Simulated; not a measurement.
Which isomer of BGeH7OSi gives these data?

These gas-phase data were calculated for one isomer of BGeH7OSi at B3LYP-D3(BJ)/def2-SVP (harmonic, unscaled wavenumbers; equilibrium rotational constants with average atomic masses):

| Property | Result |
| --- | --- |
| rotational constants | 8.688, 1.367, 1.216 GHz |
| all wavenumbers above 1500 cm⁻¹ | 2560, 2271, 2253, 2247, 2104, 2103, 2093 |

Candidates:

(1) `BO[SiH2][GeH3]`, a singlet
(2) `[SiH3]O[BH][GeH3]`, a singlet

Which candidate do the data belong to?

Candidate (2). 1 mode lies between 2350 and 2900 cm⁻¹, one for each B–H bond, while (1) has 2.

The same quantities for all candidates:

```tsv
	rotational constants (GHz)	wavenumbers above 1500 cm⁻¹	E above the lowest, B3LYP-D3(BJ)/def2-SVP (kcal/mol)
(1)	6.683, 1.712, 1.41	2623, 2519, 2237, 2232, 2135, 2130, 2115	0.0
(2)	8.688, 1.367, 1.216	2560, 2271, 2253, 2247, 2104, 2103, 2093	6.0
```

Harmonic stretches to hydrogen usually lie a few per cent above observed fundamentals. Each candidate is one conformer. Programs: an electronic-structure code.

Timing: 4 timed runs behind this (inputs of 11 atoms) needed 35 s to 2.1 min of wall time each, on 2 threads of Intel Xeon 6975P-C (Granite Rapids). The hosts were shared, so the times are rough. The program was a development build.
